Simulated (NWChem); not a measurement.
|  | SMILES | formula | geometry optimised at |
|---|---|---|---|
| A | ClBr | BrCl | PBE0/def2-SVP |
| B | FC(F)Cl | CHClF2 | PBE0/def2-SVP |
| C | S(F)(=O)F | SOF2 | PBE0/def2-SVP |
| D | FC(F)(F)C(F)(F)F | C2F6 | PBE0/def2-SVP |

Q: Rank by dipole moment, lowest first, as NWChem gives it at B3LYP/3-21G. Flexible species stand in one conformer each, which need not be the lowest.

A: D (0.00 D), A (1.01 D), B (1.64 D), C (2.08 D)
